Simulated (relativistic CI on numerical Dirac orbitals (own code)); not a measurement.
## What each ingredient does to the levels of Fl⁵⁶⁺

Base calculation: Dirac-Coulomb-Breit CI, separate exchange-only KLI orbitals for each configuration, QED by a radiative potential, unscaled Slater integrals.

Configuration list (outside the closed core [Ar] 3d10): 4s2 4p6 4d10 4f12, 4s2 4p6 4d9 4f13, 4s2 4p6 4d10 4f11 5s, 4s2 4p6 4d8 4f14, 4s2 4p6 4d10 4f10 5s2, 4s2 4p5 4d10 4f13, 4s2 4p6 4d10 4f11 5p, 4s2 4p6 4d10 4f10 5s 5p, 4s2 4p6 4d9 4f12 5s, 4s2 4p6 4d9 4f11 5s2, 4s2 4p6 4d10 4f11 5d, 4s2 4p4 4d10 4f14, 4s2 4p6 4d8 4f13 5s, 4s2 4p6 4d10 4f10 5s 5d, 4s2 4p6 4d10 4f10 5p2, 4s 4p6 4d10 4f13, 4s2 4p6 4d9 4f12 5p, 4s2 4p6 4d10 4f11 5f, 4s2 4p5 4d9 4f14, 4s2 4p6 4d10 4f11 6s, 4s2 4p6 4d10 4f11 5g, 4s2 4p6 4d8 4f13 5d, 4s2 4p5 4d10 4f11 5s2, 4s2 4p5 4d10 4f12 5s, 4p6 4d10 4f14, 4s2 4p6 4d10 4f11 6d, 4s 4p6 4d9 4f14, 4s2 4p6 4d10 4f11 7s, 4s2 4p4 4d10 4f13 5s, 4s2 4p4 4d10 4f13 5p, 4s 4p5 4d10 4f14, 4p6 4d10 4f13 5s. Levels of other configurations are missing.

Variants: (1) valence Slater integrals scaled by 0.9; (2) configuration mixing switched off. Shifts of the energy above 4s2 4p6 4d10 4f12 3H_6, in eV, for the lowest level and the first level of each name with at least 55 % of one term (blank where a level changes its place among those of its configuration and J or its character, or is not in the variant):

```
                     Level     Base    Δ(1)    Δ(2)
    4s2 4p6 4d10 4f12 3H_6    0.000   0.000   0.000
    4s2 4p6 4d10 4f12 3F_4    2.105  -0.184  +0.228
    4s2 4p6 4d10 4f12 3H_5   41.335  +0.109  -0.020
    4s2 4p6 4d10 4f12 3F_3   44.961  -0.197  +0.171
    4s2 4p6 4d10 4f12 3P_2   52.533  -0.914  +0.380
    4s2 4p6 4d10 4f12 1I_6   53.982  -1.236  +0.015
    4s2 4p6 4d10 4f12 3P_1   57.684  -1.393  +0.511
    4s2 4p6 4d10 4f12 3H_4   85.183  +0.001  +0.051
4s2 4p6 4d10 4f11 5s 5I°_8  467.020  +1.008  +0.536
4s2 4p6 4d10 4f11 5s 3D°_3  486.190  -0.682  +1.467
4s2 4p6 4d10 4f11 5s 5I°_7  508.658  +1.122  +0.515
4s2 4p6 4d10 4f11 5s 3P°_0  523.223  -0.155  +1.566
4s2 4p6 4d10 4f11 5s 3I°_6  524.679  -0.467  +0.969
4s2 4p6 4d10 4f11 5s 3L°_9  526.250  -0.765  +0.459
4s2 4p6 4d10 4f11 5s 5D°_4  527.328  -0.530  +1.250
    4s2 4p6 4d9 4f13 3H°_6  529.685  +1.174  +0.341
    4s2 4p6 4d9 4f13 3F°_4  531.866  +1.043  +0.845
```

At this charge energies of transitions that change n are usually good to better than 1 %, and those within a shell (Δn = 0) to a few per cent.

Ionisation energy from the two ground configurations alone: base 3433.52 eV; valence Slater integrals scaled by 0.9 3434.27 eV.

LS names give the leading component of a level, which can be under half, so a name can repeat, a term be missing and a line seem to break the LS rules.

Cost: 3 timed runs behind this took 13 to 14 s of wall time each, on one thread (processor not recorded).
